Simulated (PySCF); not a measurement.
Zero-point energy (kcal/mol) of eight compounds of closed-shell metals: PBE-D3(BJ) beside B3LYP-D3(BJ), computed with PySCF for isolated molecules in the bases named; differences from unrounded values. The eight are the first of their class met in an unordered collection, after screening for sound electronic states; none was chosen by its value. Each level has its own optimised geometry.

| molecule | basis | B3LYP-D3(BJ) | PBE-D3(BJ) | difference |
|---|---|---|---|---|
| AlH5OP2, SMILES [OH][Al]([PH2])[PH2] | def2-SVP | 30.08 | 29.23 | -0.84 |
| Al(Cl)(OH)(SMe) (CH4AlClOS), SMILES C[S][Al]([OH])[Cl] | def2-SVP | 34.14 | 33.28 | -0.86 |
| Ga(F)(OH)2(SH2) (FGaH4O2S), SMILES S.[OH][Ga]([OH])[F] (of its parts, which are bonded in the computed structure), neutral, multiplicity 1 | def2-SVP | 29.06 | 28.21 | -0.85 |
| C₄H₆AlF, SMILES C=[CH][Al]([F])[CH]=C | def2-SVP | 54.19 | 52.70 | -1.49 |
| Al(Me)(SH)2 (CH₅AlS₂), SMILES [CH3][Al]([SH])[SH] | def2-SVP | 34.08 | 33.26 | -0.82 |
| Al(Me)(NHMe)(OH) (C2H8AlNO), SMILES C[NH][Al]([CH3])[OH] | def2-SVP | 64.53 | 62.94 | -1.60 |
| Ga(OH)3(NH3) (GaH₆NO₃), SMILES N.[OH][Ga]([OH])[OH] (of its parts, which are bonded in the computed structure), neutral, multiplicity 1 | def2-SVP | 48.77 | 47.46 | -1.30 |
| Al2(mu-F)2(F)4 (Al2F6), SMILES [F][Al]([F])[F].[F][Al]([F])[F] (of the two monomers; the molecule is their bridged dimer), neutral, multiplicity 1 | def2-SVP | 11.46 | 11.10 | -0.37 |

PBE-D3(BJ) lies below B3LYP-D3(BJ) in 8 and above it in 0 of the eight; the mean signed difference is -1.02 and the largest -1.60 kcal/mol.
